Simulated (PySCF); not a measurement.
## Dipole moment and polarisability of `CC[C@@H]1CO[C@H]1OC`

C6H12O2.
Cartesian coordinates in Å at the GFN2-xTB level; atoms count from 1:
```
atom  x, y, z in Å
C1    -2.196   -1.232   -0.112
C2    -1.689    0.038   -0.785
C3    -0.580    0.689    0.023
C4     0.124    1.903   -0.598
O5     1.378    1.215   -0.617
C6     0.809    0.037   -0.042
O7     1.310   -0.288    1.205
C8     2.653   -0.728    1.172
H9    -2.967   -1.704   -0.717
H10   -2.615   -1.002    0.864
H11   -1.381   -1.939    0.026
H12   -2.510    0.751   -0.891
H13   -1.317   -0.195   -1.785
H14   -0.887    0.845    1.057
H15    0.165    2.803    0.019
H16   -0.200    2.159   -1.611
H17    0.918   -0.813   -0.739
H18    2.941   -0.907    2.205
H19    3.298    0.034    0.727
H20    2.741   -1.656    0.595
```

Level: PBE0/def2-SVPD (PySCF), static field, nuclei fixed, core orbitals frozen in the response. The polarisability tensor in these axes (au):

```
x   85.74 -0.53  5.97
y   -0.53 80.22 -4.51
z    5.97 -4.51 72.20
```

**Question.** Give the principal values, the mean and the anisotropy Δα = √{½[(α1 − α2)² + (α2 − α3)² + (α1 − α3)²]}.

**Answer.** Principal values 68.53, 81.05 and 88.58 au; mean 79.39 au = 11.76 Å³ = 13.09 × 10⁻⁴⁰ C²·m²/J; Δα = 17.54 au (22 % of the mean).

**Question.** What is the dipole moment, and where does it point?

**Answer.** (-1.04, -0.57, -0.31) D, 1.23 D in size, pointing from the negative to the positive side. Measured along this direction, the outermost atoms are H19 at the negative end and H9 at the positive end.

**Question.** What depolarisation ratio follows for Rayleigh scattering of linearly polarised light, taking the static tensor?

**Answer.** ρ = 3Δα²/(45ᾱ² + 4Δα²) = 923.2/(283595 + 1231.0) = 0.00324.

**Question.** What molar refraction does this α imply?

**Answer.** Lorentz–Lorenz: R = (4π/3)N_A α = 2.5225 cm³/(mol·Å³) × 11.76 Å³ = 29.7 cm³/mol, in the limit of long wavelengths.

**Question.** Give the principal axes and the span of the nuclei along them.

**Answer.** Largest value along (0.88, -0.27, 0.39), where the nuclei span 6.46 Å; middle along (0.37, 0.90, -0.21), 5.08 Å; least along (-0.30, 0.33, 0.89), 2.76 Å. The response follows the extents in order.

**Question.** How large is μ²/3kT at 350 K beside α?

**Answer.** In Gaussian units μ²/3kT = 10.40 Å³ against 11.76 Å³, a ratio of 0.88; the Debye molar polarisation (4π/3)N_A(α + μ²/3kT) is 55.9 cm³/mol, leaving out the vibrational part.

**Question.** Sum over states: ᾱ = Σ f/ω², ω in Eh. What share falls to these 6 lowest TDDFT singlets (eV, f)? 7.32, 0.0069; 7.44, 0.0131; 7.57, 0.0178; 7.68, 0.0040; 7.83, 0.0014; 7.89, 0.0139.

**Answer.** They add up to 0.73 au, 0.9 % of the 79.39 au; the largest single term is 0.23 au, from the state at 7.57 eV. Terms in order: 0.10, 0.18, 0.23, 0.05, 0.02, 0.17 au. Higher excitations give the rest. The strengths listed sum to 0.057.

The structure is a single GFN2-xTB conformer in the gas phase; no vibrational or solvent corrections.

The run behind these numbers computed excited states as well. The run took 59 s of wall time (with the writing of density and orbital grids) on Intel Xeon Platinum 8488C, one thread (shared host), and the process peaked at 1.0 GiB of memory.
